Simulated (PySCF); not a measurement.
Calculated NMR data

No solvent, one conformer, non-relativistic, averaged over atoms made equivalent by symmetry, fast rotation or ring inversion. Shielding tensors at PBE0/pcSseg-1 (GIAO); structure optimised with GFN2-xTB; J couplings at B3LYP/pcJ-1; PySCF 2.14.

Scale: $^{1}$H (31.72 ppm) and $^{13}$C (186.93 ppm) against TMS (reference shieldings calculated alike). Multiplet labels drop J under 1 Hz and among equivalent protons, and merge close values. Unscaled 3J(H,H) run several per cent high. Splittings of carbon signals by F and P are missing where no couplings were computed. Where no couplings were computed, multiplicities follow the n + 1 count of equivalent neighbours, and m marks all less simple cases (inequivalent or close neighbours, rings, F or P nearby). Acid and N–H amide carbonyl carbons lie up to 10 ppm further downfield in solution (hydrogen bonding). Shifts are as computed. Against solution values, carbons near 30 ppm lie about +3 ppm off and those near 130 ppm about +5 ppm; carbons on Cl a further +6 ppm. Of 1211 compounds with measured shifts, 218 miss one by over three times the rms of a fit or turn the order of signals round; such compounds aren't used in these exercises. Groups on amide-type nitrogens are kept apart (slow C–N rotation). Carbons bonded to Cl come out too deshielded. OH and NH positions are gas-phase values without hydrogen bonding to other molecules.

**1.** `[C@]1(F)(C(=O)Cl)C(C)(C)C1`, C6H8ClFO. $^{1}$H NMR (500 MHz, computed): δ 1.52 (s, 3H), 1.45 (m, 1H), 1.42 (m, 1H), 1.30 (s, 3H). $^{13}$C{$^{1}$H} NMR (computed): δ 184.7, 87.4, 38.9, 35.6, 22.6, 19.6.

**2.** `InChI=1S/C3H3NO/c1-2-3(4)5/h1H,(H2,4,5)`. $^{1}$H NMR (500 MHz, computed): δ 5.18 (br, 1H), 4.64 (br, 1H), 2.13 (s, 1H). $^{13}$C{$^{1}$H} NMR (computed): δ 153.4, 81.0, 80.2.

**3.** `InChI=1S/C6H6FN/c1-5-2-3-6(7)4-8-5/h2-4H,1H3`. $^{1}$H NMR (500 MHz, computed): δ 8.70 (m, 1H), 7.57 (m, 1H), 7.37 (m, 1H), 2.77 (s, 3H). $^{13}$C{$^{1}$H} NMR (computed): δ 167.8 (C), 159.5 (C), 143.0 (CH), 129.1 (CH), 128.5 (CH), 26.7 (CH3).

Wall-clock times: B3LYP/pcJ-1 indirect spin-spin coupling (8 atoms), 15 s; PBE0/pcSseg-1 NMR shielding (3 runs, 8 to 17 atoms), 5.4 to 39 s each. They ran on one thread of Arm Neoverse V1 (where recorded). Each time covers all that its run computed. Some hosts were shared with other jobs, which can slow a run.
